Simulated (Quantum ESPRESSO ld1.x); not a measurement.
All-electron atom: Bk2+ in [Rn] 5f7 7p2 (not the ground configuration). Calculated with ld1.x of Quantum ESPRESSO 7.5: Dirac Kohn-Sham, PBEsol, spin-unpolarised, spherical densities, point nucleus; open shells fill j = l - 1/2 first.

Unscreened Slater integrals over Kohn-Sham orbitals (hartree). Large and small components are both included. Empty in this configuration: 7p3/2.

integral            value
F0(7p3/2,7p3/2)   0.22507
F2(7p3/2,7p3/2)   0.12580
F0(7p3/2,7p1/2)   0.23699
G2(7p3/2,7p1/2)   0.12424
F0(7p3/2,5f7/2)   0.28841
F2(7p3/2,5f7/2)  0.053461
G2(7p3/2,5f7/2)  0.014057
G4(7p3/2,5f7/2)  0.012764
F0(7p3/2,5f5/2)   0.28893
F2(7p3/2,5f5/2)  0.052184
G2(7p3/2,5f5/2)  0.013656
G4(7p3/2,5f5/2)  0.012392
F0(7p3/2,6p3/2)   0.27855
F2(7p3/2,6p3/2)  0.076387
G0(7p3/2,6p3/2)  0.013715
G2(7p3/2,6p3/2)  0.019401
F0(7p1/2,7p1/2)   0.25246
F0(7p1/2,5f7/2)   0.32021
G4(7p1/2,5f7/2)  0.015792
F0(7p1/2,5f5/2)   0.32086
G2(7p1/2,5f5/2)  0.016782
F0(7p1/2,6p3/2)   0.30817
G2(7p1/2,6p3/2)  0.024295
F0(5f7/2,5f7/2)   0.79637
F2(5f7/2,5f7/2)   0.39704
F4(5f7/2,5f7/2)   0.25954
F6(5f7/2,5f7/2)   0.19063
F0(5f7/2,5f5/2)   0.80592
F2(5f7/2,5f5/2)   0.40191
F4(5f7/2,5f5/2)   0.26283
G2(5f7/2,5f5/2)   0.40133
G4(5f7/2,5f5/2)   0.26252
G6(5f7/2,5f5/2)   0.19289
F0(5f7/2,6p3/2)   0.61845
F2(5f7/2,6p3/2)   0.26906
G2(5f7/2,6p3/2)   0.16756
G4(5f7/2,6p3/2)   0.12561
F0(5f5/2,5f5/2)   0.81582
F2(5f5/2,5f5/2)   0.40725
F4(5f5/2,5f5/2)   0.26651
F0(5f5/2,6p3/2)   0.62233
F2(5f5/2,6p3/2)   0.26653
G2(5f5/2,6p3/2)   0.16069
G4(5f5/2,6p3/2)   0.12128
F0(6p3/2,6p3/2)   0.54293
F2(6p3/2,6p3/2)   0.29799

The calculation behind this took 0.94 s of wall time on one thread (processor not recorded).
